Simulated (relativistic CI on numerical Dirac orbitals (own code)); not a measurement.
# Level scheme of Ds⁴⁸⁺

These numbers are calculated, not measured: Dirac-Coulomb-Breit CI, separate exchange-only KLI orbitals for each configuration, model QED (radiative potential, 1s self-energy scaled to tabulated hydrogen-like ionisation energies), unscaled Slater integrals (own radial code, finite nucleus).

CI space (outside the closed core [Kr] 4d10): 4f¹⁴5s², 4f¹⁴5s5p, 4f¹⁴5s5d, 4f¹⁴5s5f, 4f¹⁴5s5g, 4f¹⁴5p5d, 4f¹³5s²5p, 4f¹⁴5p², 4f¹³5p³, 4f¹⁴5d², 4f¹³5p5d², 4f¹⁴5f², 4f¹³5p5f², 4f¹⁴5p5f, 4f¹³5p²5f. Double excitations out of closed p, d and f shells are left out; levels of such configurations are missing from the list, as are those of other unlisted configurations, and high levels can miss mixing partners.

| No. | Configuration | Term | J | E (eV) | % | Landé g |
| --- | --- | --- | --- | --- | --- | --- |
| 1 | 4f¹⁴5s² | ¹S | 0 | 0.00 | 100 |  |
| 2 | 4f¹⁴5s5p | ³P° | 0 | 97.45 | 100 |  |
| 3 | 4f¹⁴5s5p | ³P° | 1 | 105.20 | 70 | 1.344 |
| 4 | 4f¹⁴5p² | ³P | 0 | 219.58 | 68 |  |
| 5 | 4f¹⁴5s5p | ³P° | 2 | 343.50 | 100 | 1.495 |
| 6 | 4f¹⁴5s5p | ¹P° | 1 | 357.24 | 70 | 1.145 |
| 7 | 4f¹⁴5p² | ³P | 1 | 458.16 | 100 | 1.496 |
| 8 | 4f¹⁴5p² | ¹D | 2 | 459.72 | 64 | 1.159 |
| 9 | 4f¹³5s²5p | ³D | 3 | 464.73 | 56 | 1.197 |
| 10 | 4f¹³5s²5p | ³G | 4 | 465.38 | 42 | 1.073 |
| 11 | 4f¹³5s²5p | ³G | 3 | 498.38 | 74 | 0.814 |
| 12 | 4f¹³5s²5p | ³F | 2 | 500.25 | 43 | 0.884 |
| 13 | 4f¹⁴5s5d | ³D | 1 | 512.99 | 100 | 0.495 |
| 14 | 4f¹⁴5s5d | ³D | 2 | 516.84 | 70 | 1.114 |
| 15 | 4f¹⁴5s5d | ³D | 3 | 555.21 | 100 | 1.329 |
| 16 | 4f¹⁴5s5d | ¹D | 2 | 561.76 | 69 | 1.051 |
| 17 | 4f¹⁴5p5d | ³F° | 2 | 616.48 | 75 | 0.757 |
| 18 | 4f¹⁴5p5d | ³D° | 1 | 631.03 | 51 | 0.825 |
| 19 | 4f¹⁴5p5d | ³P° | 2 | 666.60 | 48 | 1.283 |
| 20 | 4f¹⁴5p5d | ³F° | 3 | 667.13 | 49 | 1.107 |
| 21 | 4f¹⁴5p² | ³P | 2 | 704.88 | 65 | 1.321 |
| 22 | 4f¹³5s²5p | ³G | 5 | 710.86 | 100 | 1.192 |
| 23 | 4f¹³5s²5p | ¹D | 2 | 711.66 | 54 | 1.049 |
| 24 | 4f¹⁴5p² | ¹S | 0 | 712.39 | 68 |  |
| 25 | 4f¹³5s²5p | ¹F | 3 | 713.32 | 43 | 1.133 |
| 26 | 4f¹³5s²5p | ³F | 4 | 715.18 | 71 | 1.173 |
| 27 | 4f¹³5s²5p | ³D | 1 | 742.97 | 100 | 0.486 |
| 28 | 4f¹³5s²5p | ³G | 4 | 745.56 | 53 | 1.029 |
| 29 | 4f¹³5s²5p | ³F | 2 | 747.09 | 53 | 0.871 |
| 30 | 4f¹³5s²5p | ³F | 3 | 748.62 | 49 | 0.987 |
| 31 | 4f¹⁴5s5f | ³F° | 2 | 756.81 | 100 | 0.663 |
| 32 | 4f¹⁴5s5f | ³F° | 3 | 757.54 | 71 | 1.055 |
| 33 | 4f¹⁴5s5f | ³F° | 4 | 768.04 | 100 | 1.246 |
| 34 | 4f¹⁴5s5f | ¹F° | 3 | 772.07 | 70 | 1.022 |
| 35 | 4f¹⁴5p5f | ³G | 3 | 861.78 | 73 | 0.819 |
| 36 | 4f¹⁴5p5d | ³D° | 2 | 867.14 | 51 | 1.040 |
| 37 | 4f¹⁴5p5f | ³F | 2 | 867.87 | 46 | 0.880 |
| 38 | 4f¹⁴5p5d | ³P° | 0 | 869.64 | 100 |  |
| 39 | 4f¹⁴5p5d | ³P° | 1 | 871.15 | 59 | 1.106 |
| 40 | 4f¹⁴5p5d | ³F° | 3 | 872.20 | 50 | 1.092 |
| 41 | 4f¹⁴5p5f | ³G | 4 | 876.75 | 42 | 1.079 |
| 42 | 4f¹⁴5p5f | ³D | 3 | 876.92 | 53 | 1.197 |
| 43 | 4f¹⁴5p5d | ³F° | 4 | 902.63 | 100 | 1.246 |
| 44 | 4f¹⁴5p5d | ³P° | 2 | 908.44 | 45 | 1.233 |
| 45 | 4f¹⁴5p5d | ³D° | 3 | 919.00 | 61 | 1.201 |
| 46 | 4f¹⁴5p5d | ¹P° | 1 | 921.80 | 64 | 1.055 |
| 47 | 4f¹³5p³(2P°) | ³G | 5 | 935.35 | 52 | 1.196 |
| 48 | 4f¹³5p³(2P°) | ³D | 2 | 936.19 | 30 | 1.045 |
| 49 | 4f¹³5p³(4S°) | ³F | 3 | 937.71 | 34 | 1.133 |
| 50 | 4f¹³5p³(2P°) | ³F | 4 | 939.61 | 50 | 1.176 |
| 51 | 4f¹⁴5s5g | ³G | 4 | 959.13 | 87 | 1.040 |
| 52 | 4f¹⁴5s5g | ³G | 3 | 959.17 | 99 | 0.748 |
| 53 | 4f¹⁴5s5g | ³G | 5 | 960.41 | 100 | 1.197 |
| 54 | 4f¹⁴5s5g | ¹G | 4 | 963.87 | 86 | 1.005 |
| 55 | 4f¹³5p³(2P°) | ³D | 1 | 968.19 | 60 | 0.478 |
| 56 | 4f¹³5p³(2P°) | ³G | 4 | 970.79 | 27 | 1.032 |
| 57 | 4f¹³5p³(2P°) | ³F | 2 | 972.21 | 46 | 0.871 |
| 58 | 4f¹³5p³(2P°) | ³F | 3 | 973.75 | 33 | 0.990 |
| 59 | 4f¹⁴5d² | ³F | 2 | 1032.81 | 71 | 0.777 |
| 60 | 4f¹⁴5d² | ³P | 0 | 1040.45 | 66 |  |
| 61 | 4f¹⁴5d² | ³F | 3 | 1072.67 | 97 | 1.078 |
| 62 | 4f¹⁴5d² | ¹G | 4 | 1075.32 | 71 | 1.046 |
| 63 | 4f¹⁴5d² | ³P | 2 | 1076.08 | 47 | 1.154 |
| 64 | 4f¹⁴5d² | ³P | 1 | 1078.21 | 100 | 1.497 |
| 65 | 4f¹⁴5p5f | ³F | 3 | 1108.31 | 41 | 0.975 |
| 66 | 4f¹⁴5d² | ³F | 4 | 1109.84 | 60 | 1.192 |
| 67 | 4f¹⁴5p5f | ³F | 2 | 1110.48 | 44 | 0.954 |
| 68 | 4f¹⁴5p5f | ³D | 1 | 1112.63 | 100 | 0.495 |
| 69 | 4f¹⁴5p5f | ³G | 4 | 1114.09 | 51 | 1.100 |
| 70 | 4f¹⁴5d² | ³P | 2 | 1118.20 | 33 | 1.181 |

Energies count from the lowest computed level; ° marks odd parity. Percentages are summed over parent terms; the parents shown are those of the largest component, closed shells are left out there.

The mean weight of the leading LS term, summed over parents, in these 70 levels is 67 %, and that of the leading jj configuration (from the same eigenvectors) 97 %, so jj coupling describes them better and the LS labels are nominal.

At this charge energies of transitions that change n are usually good to better than 1 %, and those within a shell (Δn = 0) to a few per cent.

LS names give the leading component of a level, which can be under half, so a name can repeat, a term be missing and a line seem to break the LS rules.

The run behind this took 1.6 s of wall time on one thread of Intel Xeon 6975P-C (Granite Rapids). The host was shared with other jobs, which can slow a run.
